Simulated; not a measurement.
Program: an electronic-structure code. Geometries: PBE0-D4/def2-TZVP. ΔE: electronic, gas phase. CCSD(T)/CBS adds triple-zeta CCSD(T) − MP2 to the extrapolated MP2 energy (def2 sets, frozen cores). Functionals use def2-TZVPP. For Se outer-core shells are correlated without core-valence functions, which leaves a few kJ/mol of doubt a bond. Scalar relativity is left out up to krypton. One conformer a species, not always the lowest.

Reaction (ligand exchange at the Si–C bond): `BC([SiH3])C#C` + `NC(Cl)=[Se]` → `[SiH3]NC(Cl)=[Se]` + `BCC#C`

Task: Is it downhill or uphill in electronic energy at CCSD(T)/CBS, and by how much? (Estimate.)

Result: Computed: Downhill: ΔE = -33.0 kJ/mol.

Task: What do these levels give: ωB97X-V, ωB97M-V, PBE, PBE0, HF/def2-QZVPP, HF/CBS(def2)? (Estimate.)

Result: Computed: ωB97X-V -31.2, ωB97M-V -29.7, PBE -21.0, PBE0 -24.0, HF/def2-QZVPP -44.4, HF/CBS(def2) -44.4 kJ/mol.

Largest T1 diagnostic among the species: 0.016.

From PBE to PBE0 (25 % exact exchange), in def2-TZVPP and without D4, ΔE moves by −3.0 kJ/mol. In def2-TZVPP, CCSD(T) changes the Hartree–Fock value by +11.3 kJ/mol (the triples alone add +1.8 kJ/mol) and MP2 changes it by +11.4 kJ/mol.

Wall times of runs on species here (6 to 12 atoms): PBE0-D4/def2-TZVPP single point (4 runs), 1.1 to 5.5 s each; PBE0-D4/def2-TZVP vibrational analysis (3 runs), 53 s to 2.8 min each. They ran on 2 to 4 threads of various AMD EPYC, Arm Neoverse and Intel Xeon processors (where recorded). Some hosts were shared, and the program was a development build.
